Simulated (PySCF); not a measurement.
`CC#C[Si-]([SiH3])Cl`, [C3H6ClSi2]-, charge -1

Geometry:
```json
{"atom": "C1", "x (Å)": "2.748", "y (Å)": "-0.582", "z (Å)": "-0.017"}
{"atom": "C2", "x (Å)": "1.468", "y (Å)": "-0.020", "z (Å)": "0.380"}
{"atom": "C3", "x (Å)": "0.380", "y (Å)": "0.449", "z (Å)": "0.698"}
{"atom": "Si4", "x (Å)": "-1.248", "y (Å)": "1.072", "z (Å)": "1.421"}
{"atom": "Si5", "x (Å)": "-2.525", "y (Å)": "-0.164", "z (Å)": "-0.164"}
{"atom": "Cl6", "x (Å)": "-1.473", "y (Å)": "2.968", "z (Å)": "0.265"}
{"atom": "H7", "x (Å)": "3.487", "y (Å)": "-0.577", "z (Å)": "0.806"}
{"atom": "H8", "x (Å)": "3.194", "y (Å)": "-0.021", "z (Å)": "-0.857"}
{"atom": "H9", "x (Å)": "2.644", "y (Å)": "-1.629", "z (Å)": "-0.352"}
{"atom": "H10", "x (Å)": "-3.991", "y (Å)": "0.212", "z (Å)": "-0.147"}
{"atom": "H11", "x (Å)": "-2.140", "y (Å)": "-0.054", "z (Å)": "-1.621"}
{"atom": "H12", "x (Å)": "-2.544", "y (Å)": "-1.656", "z (Å)": "0.107"}
```

Total charge -1.

Method used: quadratic response PBE0/def2-SVPD first hyperpolarisability, Taylor convention, gas phase (PySCF). Geometry: PBE0-D3(BJ)/def2-SVP.

For a gas-phase anion, states above the detachment energy (about 1.1 eV, taken as minus the energy of the highest occupied orbital) lie in the continuum and depend on the basis.

Task: Give the tensor of the second harmonic β(−2ω;ω,ω) at 1064 nm in the axes of these coordinates.

Result: In au, Taylor convention; rows are the first index (the induced dipole):
```
       xx      yy      zz      xy      xz      yz
x   +34.7  +355.5  +509.5  +621.3  +326.8  +218.7
y  +587.4  +124.1  +149.2  +322.6  +211.2  +179.3
z  +294.7  +162.8  -428.2  +222.7  +472.3  +149.0
```
Norm of βᵢ = ⅓ Σⱼ (βᵢⱼⱼ + βⱼᵢⱼ + βⱼⱼᵢ): 1229.4 au, hyper-Rayleigh value 641.5 au.

The PySCF run behind this (12 atoms in its input) took 19 s of wall time on one thread of Arm Neoverse V1, with a peak memory of 0.66 GiB. The host was shared, so the time is rough.
